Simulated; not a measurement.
Species: Mn III. Configuration: [Ne] 3s2 3p5 3d5 4f1 (not the ground configuration). All-electron calculation, scalar-relativistic Kohn-Sham, PBE, spin-polarised, spherical densities, finite nucleus; open shells are filled with parallel spins first; Fermi nuclear charge, rms radius 3.7057 fm. Program: a radial shooting solver on a logarithmic mesh with Libxc functionals.

Unscreened Slater integrals over Kohn-Sham orbitals (cm^-1). They are taken over the spin-up orbitals.

integral,value
"F0(4f,4f)",34835
"F2(4f,4f)",19377
"F4(4f,4f)",12939
"F6(4f,4f)",9576.4
"F0(4f,3d)",43640
"F2(4f,3d)",3413.3
"F4(4f,3d)",890.82
"G1(4f,3d)",879.99
"G3(4f,3d)",497.45
"G5(4f,3d)",338.95
"F0(4f,3p)",43671
"F2(4f,3p)",2518.5
"G2(4f,3p)",249.69
"G4(4f,3p)",160.07
"F0(4f,3s)",43676
"G3(4f,3s)",140.91
"F0(3d,3d)",197600
"F2(3d,3d)",93162
"F4(3d,3d)",58313
"F0(3d,3p)",209450
"F2(3d,3p)",100370
"G1(3d,3p)",124270
"G3(3d,3p)",75784
"F0(3d,3s)",214030
"G2(3d,3s)",94983
"F0(3p,3p)",224360
"F2(3p,3p)",112730
"F0(3p,3s)",229460
"G1(3p,3s)",152440
"F0(3s,3s)",235050

Derived for the open shells (J is the average intra-shell exchange parameter used in DFT+U). 3p: J = F2/5 = 22550 cm^-1. 3d: Racah B = F2/49 - 5 F4/441 = 1240 cm^-1, C = 35 F4/441 = 4628 cm^-1, C/B = 3.73, F4/F2 = 0.626, J = (F2 + F4)/14 = 10820 cm^-1. 4f: F4/F2 = 0.668, F6/F2 = 0.494, J = (286 F2 + 195 F4 + 250 F6)/6435 = 1625 cm^-1.

Cost: the calculation behind this took 0.23 s of wall time on one thread (processor not recorded).
